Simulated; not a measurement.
Values are calculated unless marked as measured or tabulated.
Species: Mc26+. Configuration: [Xe] 4f14 5d(3/2: 4, 5/2: 5) 5f(5/2: 6, 7/2: 4) 6s2 (not the ground configuration). Level of theory: Dirac Kohn-Sham, BLYP, spin-unpolarised, spherical densities, finite nucleus; Fermi nuclear charge, rms radius 6.1 fm (estimated from 0.836 A^(1/3) + 0.57 fm) (a radial shooting solver on a logarithmic mesh with Libxc functionals).

Normalised radial functions P(r) = r R(r) (large component), r in bohr:

r,5d5/2
0.0005009,0.0000
0.0006575,0.0000
0.000863,0.0000
0.001133,0.0001
0.001499,0.0002
0.001967,0.0004
0.002582,0.0008
0.003389,0.0016
0.004449,0.0034
0.005839,0.0071
0.007665,0.0145
0.01006,0.0291
0.01331,0.0576
0.01747,0.1079
0.02293,0.1923
0.0301,0.3205
0.03951,0.4877
0.05186,0.6517
0.06808,0.7119
0.08936,0.5267
0.1182,0.0009
0.1552,-0.6567
0.2037,-0.9747
0.2674,-0.5048
0.3509,0.5942
0.4606,1.4918
0.6046,1.5121
0.7936,0.8832
1.05,0.2840
1.378,0.0481
1.809,0.0035
2.375,0.0001

5d5/2: eigenvalue -910.12 eV, 2 radial nodes at r = 0.118, 0.306 bohr, <r> = 0.549 bohr, 90 % of the charge inside 0.782 bohr.

Run time: the run behind this took 0.13 s (wall time) on one thread (processor not recorded).
